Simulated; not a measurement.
Dynamic dipole polarisability and lines of the promethium ion Pm14+, [Kr] 4d10 5s1. All-electron calculation, scalar-relativistic Kohn-Sham, LDA (Slater exchange, Perdew-Wang correlation), spin-polarised, spherical densities, finite nucleus; open shells are filled with parallel spins first (spin-orbit coupling, left out, can overturn this in heavy ions); Fermi nuclear charge, rms radius of each element as measured or else 0.836 A^(1/3) + 0.57 fm. Program: a radial shooting solver on a logarithmic mesh with Libxc functionals. Time-dependent linear response with the Hartree and adiabatic LDA kernel, continuum included through the Sternheimer equations, no spin-orbit coupling, so fine structure and intercombination lines are absent. Lines are the poles of the dipole polarisability below minus the highest occupied eigenvalue, found on a grid refined at the orbital gaps; the lowest seven at most are given, and weak or close lines can be missed. The first line takes the name of the lowest orbital gap if no other gap lies below it; otherwise a line is named after a gap within 0.6 % of it, if that gap stands alone.

photon energy (eV)  alpha (bohr^3)
0                           0.8845
4.333                       0.8967
30.334                       27.77
56.335                     0.08917

Lines (eV, oscillator strength): 30.664 (40.43 nm, 5s-5p), f = 0.745; 125.61 (9.870 nm, unassigned), f = 0.0200; 126.69 (9.787 nm, 5s-6p), f = 0.208; 160.58 (7.721 nm, unassigned), f = 8.33; 249.17 (4.976 nm, unassigned), f = 3.37. Higher lines, where found, are left out when the end of the mesh affects them. Those listed give 99 % of the static polarisability (sum of f/w^2). Orbital energy gaps for comparison: 5s-5p 29.321 eV; 5s-6p 127.36 eV; 4d-4f 129.03 eV; 4d-4f down 129.23 eV; 4d-5p 158.43 eV.

Cost: the calculation behind this took 11 s of wall time on one thread (processor not recorded).
